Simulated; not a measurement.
Results of a calculation; reference values are marked as such.
Ionisation ladder of thorium, from Th XLVII to Th LXVIII. Each ion is in the ground configuration listed by NIST, and IE = E(next ion) - E(this ion). Code: a radial shooting solver on a logarithmic mesh with Libxc functionals. Model: scalar-relativistic Kohn-Sham, SCAN, spin-polarised, spherical densities, finite nucleus; open shells are filled with parallel spins first (spin-orbit coupling, left out, can overturn this in heavy ions); meta-GGA in the generalised Kohn-Sham scheme; Fermi nuclear charge, rms radius 5.7848 fm.

species        configuration  E (hartree)  IE, Delta-SCF (eV)  -e(HOMO) (eV)     HOMO  IE, NIST (eV)       kind  error (eV)
Th XLVII            [Kr] 4d8  -25035.1500              2548.1         2516.2  4d down           2524     theory       +24.1
Th XLVIII           [Kr] 4d7  -24941.5105              2615.5         2583.7  4d down           2598     theory       +17.5
Th XLIX             [Kr] 4d6  -24845.3933              2683.1         2651.2  4d down           2669     theory       +14.1
Th L                [Kr] 4d5  -24746.7925              2775.2         2742.1    4d up           2737     theory       +38.2
Th LI               [Kr] 4d4  -24644.8063              2845.4         2812.2    4d up           2864     theory       -18.6
Th LII              [Kr] 4d3  -24540.2382              2915.9         2882.6    4d up           2935     theory       -19.1
Th LIII             [Kr] 4d2  -24433.0822              2986.5         2953.1    4d up           3013     theory       -26.5
Th LIV              [Kr] 4d1  -24323.3298              3057.2         3023.8    4d up           3086     theory       -28.8
Th LV                   [Kr]  -24210.9810              3454.5         3422.5       4p           3375     theory       +79.5
Th LVI     [Ar] 3d10 4s2 4p5  -24084.0313              3523.2         3491.6  4p down           3445     theory       +78.2
Th LVII    [Ar] 3d10 4s2 4p4  -23954.5564              3590.3         3559.7  4p down           3522     theory       +68.3
Th LVIII   [Ar] 3d10 4s2 4p3  -23822.6153              3685.1         3652.4    4p up           3593     theory       +92.1
Th LIX     [Ar] 3d10 4s2 4p2  -23687.1908              3755.3         3723.0    4p up           3943     theory      -187.7
Th LX      [Ar] 3d10 4s2 4p1  -23549.1874              3823.7         3792.4    4p up           4025     theory      -201.3
Th LXI         [Ar] 3d10 4s2  -23408.6686              4245.6         4217.7       4s           4230     theory       +15.6
Th LXII        [Ar] 3d10 4s1  -23252.6460              4327.6         4299.5    4s up           4313  semi-emp.       +14.6
Th LXIII           [Ar] 3d10  -23093.6106              7053.1         6976.8       3d           6972     theory       +81.1
Th LXIV             [Ar] 3d9  -22834.4122              7215.6         7139.0  3d down           7130     theory       +85.6
Th LXV              [Ar] 3d8  -22569.2431              7378.4         7301.6  3d down           7299     theory       +79.4
Th LXVI             [Ar] 3d7  -22298.0916              7541.3         7464.4  3d down           7480     theory       +61.3
Th LXVII            [Ar] 3d6  -22020.9539              7704.1         7627.3  3d down           7650     theory       +54.1
Th LXVIII           [Ar] 3d5  -21737.8340              7930.4         7850.1    3d up           7810     theory      +120.4

Reference values: NIST Atomic Spectra Database (exp. = measured, semi-emp. = semi-empirical, theory = theoretical value adopted there). The ionisation energy per charge of the ion left behind rises most, in proportion, at Th LXIII ([Ar] 3d10), from 69.800 to 111.95 eV. Open shells are spherical and high-spin; term and fine-structure splittings are not resolved. Spin-orbit splitting is averaged out at the scalar-relativistic level.

Timing: 23 timed runs behind this took 0.18 to 2 s of wall time each (median 0.24 s), on one thread (processor not recorded).
